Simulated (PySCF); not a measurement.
Method: PBE0-D3(BJ)/def2-TZVP // PBE0-D3(BJ)/def2-SVP (PySCF). Isolated molecules, 0 K electronic values unless said otherwise. One relaxed conformer stands for a flexible species; it need not be the lowest. Delta-SCF ions had no search for a lower state. Excitations are Tamm–Dancoff values on a coarser integration grid. The basis has no diffuse functions, so Rydberg states are missing or too high.

Reference species (SMILES): `C[O][Sn]([SH])([SH])[SH]` (neutral, multiplicity 1).

```yaml
vertical ionisation energy (Delta-SCF): 9.40 eV
T1 excitation (TDA): 3.93 eV
S1–T1 gap (TDA): 0.44 eV
```

Changed species: `C[O][Sn]([SH])([O]C)[O]C` (1 of 4 OCH3 replaced by SH; the reference has 3 of 4 OCH3 replaced by SH).

### Question
Predict the effect on the vertical ionisation energy (Delta-SCF), T1 excitation (TDA) and S1–T1 gap (TDA).

### Answer
the vertical ionisation energy (Delta-SCF) rises by 0.10 eV, to 9.50 eV; the T1 excitation (TDA) rises by 0.29 eV, to 4.22 eV; the S1–T1 gap (TDA) is nearly the same.
